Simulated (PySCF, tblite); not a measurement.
Isomers of C5H10NPSi. Computed values, GFN2-xTB/tblite, gas phase, harmonic and unscaled. Errors from tens to a few hundred cm⁻¹ against measured bands are possible. Modes of hydrogen on phosphorus and silicon can be 10 to 20 % off. One conformer each.

Electronic energies: PBE0/pcSseg-1 single points on the GFN2-xTB geometries (PySCF, gas phase).

```json
{"SMILES": "C/N=C/C#C[Si@@H](C)P", "electronic energy, lowest = 0 (kcal/mol)": "42.1"}
{"SMILES": "C[C@@]1(C#N)C[C@@H]1[SiH2]P", "electronic energy, lowest = 0 (kcal/mol)": "24.2"}
{"SMILES": "C=C(C#N)C[Si@@H](C)P", "electronic energy, lowest = 0 (kcal/mol)": "14.0"}
{"SMILES": "N#C[C@@H]1CC[Si@@H](P)C1", "electronic energy, lowest = 0 (kcal/mol)": "0.0"}
{"SMILES": "C[C@@]1(C#N)C[C@H]1[SiH2]P", "electronic energy, lowest = 0 (kcal/mol)": "25.4"}
{"SMILES": "C=C[C@@H](C#N)[Si@@H](C)P", "electronic energy, lowest = 0 (kcal/mol)": "17.7"}
{"SMILES": "N#CC[C@@H]1C[C@H]1[SiH2]P", "electronic energy, lowest = 0 (kcal/mol)": "27.5"}
```

Task: How do GFN2-xTB zero-point energies change the relative energies?

Result: 
```json
{"SMILES": "N#C[C@@H]1CC[Si@@H](P)C1", "ZPE (kcal/mol)": "84.8", "of it from modes above 1550 cm⁻¹": "43.1", "electronic (kcal/mol)": "0.0", "with ZPE, lowest = 0 (kcal/mol)": "0.0", "lowest mode (cm⁻¹)": "44", "rings": "1"}
{"SMILES": "C=C(C#N)C[Si@@H](C)P", "ZPE (kcal/mol)": "81.9", "of it from modes above 1550 cm⁻¹": "46.1", "electronic (kcal/mol)": "14.0", "with ZPE, lowest = 0 (kcal/mol)": "11.0", "lowest mode (cm⁻¹)": "14", "rings": "0"}
{"SMILES": "C=C[C@@H](C#N)[Si@@H](C)P", "ZPE (kcal/mol)": "81.6", "of it from modes above 1550 cm⁻¹": "46.1", "electronic (kcal/mol)": "17.7", "with ZPE, lowest = 0 (kcal/mol)": "14.5", "lowest mode (cm⁻¹)": "22", "rings": "0"}
{"SMILES": "C[C@@]1(C#N)C[C@@H]1[SiH2]P", "ZPE (kcal/mol)": "82.0", "of it from modes above 1550 cm⁻¹": "42.6", "electronic (kcal/mol)": "24.2", "with ZPE, lowest = 0 (kcal/mol)": "21.3", "lowest mode (cm⁻¹)": "34", "rings": "1"}
{"SMILES": "C[C@@]1(C#N)C[C@H]1[SiH2]P", "ZPE (kcal/mol)": "82.0", "of it from modes above 1550 cm⁻¹": "42.5", "electronic (kcal/mol)": "25.4", "with ZPE, lowest = 0 (kcal/mol)": "22.5", "lowest mode (cm⁻¹)": "41", "rings": "1"}
{"SMILES": "N#CC[C@@H]1C[C@H]1[SiH2]P", "ZPE (kcal/mol)": "82.1", "of it from modes above 1550 cm⁻¹": "42.4", "electronic (kcal/mol)": "27.5", "with ZPE, lowest = 0 (kcal/mol)": "24.7", "lowest mode (cm⁻¹)": "13i", "rings": "1"}
{"SMILES": "C/N=C/C#C[Si@@H](C)P", "ZPE (kcal/mol)": "81.0", "of it from modes above 1550 cm⁻¹": "45.1", "electronic (kcal/mol)": "42.1", "with ZPE, lowest = 0 (kcal/mol)": "38.2", "lowest mode (cm⁻¹)": "17", "rings": "0"}
```

The zero-point energies span 3.8 kcal/mol, from `C/N=C/C#C[Si@@H](C)P` to `N#C[C@@H]1CC[Si@@H](P)C1`. Slightly imaginary modes are left out of the zero-point energy: `N#CC[C@@H]1C[C@H]1[SiH2]P` 13.3i cm⁻¹. The order is unchanged.

Task: And how do the electronic energies of GFN2-xTB itself compare?

Result: `N#C[C@@H]1CC[Si@@H](P)C1` 0.0; `C=C(C#N)C[Si@@H](C)P` 23.2; `C=C[C@@H](C#N)[Si@@H](C)P` 24.3; `C[C@@]1(C#N)C[C@@H]1[SiH2]P` 11.7; `C[C@@]1(C#N)C[C@H]1[SiH2]P` 12.0; `N#CC[C@@H]1C[C@H]1[SiH2]P` 15.4; `C/N=C/C#C[Si@@H](C)P` 37.4 kcal/mol, lowest = 0. Against the energies above, taken from the same isomer `N#C[C@@H]1CC[Si@@H](P)C1`, the largest difference is 13.4 kcal/mol.

Task: What do entropy and thermal enthalpy add at 298.15 K and 1 bar (rigid rotor, harmonic oscillator, one conformer each)?

Result: 
```csv
SMILES,point group,symmetry number,S (cal/(mol K)),H − H(0) (kcal/mol),ZPE + H − H(0) − TS (kcal/mol)
N#C[C@@H]1CC[Si@@H](P)C1,C1,1,99.3,6.90,62.1
C[C@@]1(C#N)C[C@@H]1[SiH2]P,C1,1,104.2,7.57,58.5
C[C@@]1(C#N)C[C@H]1[SiH2]P,C1,1,103.9,7.52,58.5
```

Not tabulated: `C=C(C#N)C[Si@@H](C)P` (lowest mode only 14 cm⁻¹); `C=C[C@@H](C#N)[Si@@H](C)P` (lowest mode only 22 cm⁻¹); `N#CC[C@@H]1C[C@H]1[SiH2]P` (lowest mode only 13i cm⁻¹); `C/N=C/C#C[Si@@H](C)P` (lowest mode only 17 cm⁻¹).

Wall-clock times with 18 atoms in the input: PBE0/pcSseg-1 NMR shielding in PySCF (7 runs), 35 s to 2.4 min each. They ran on one thread of various Arm Neoverse and Intel Xeon processors. The times give a sense of scale. The hosts were shared with other jobs.
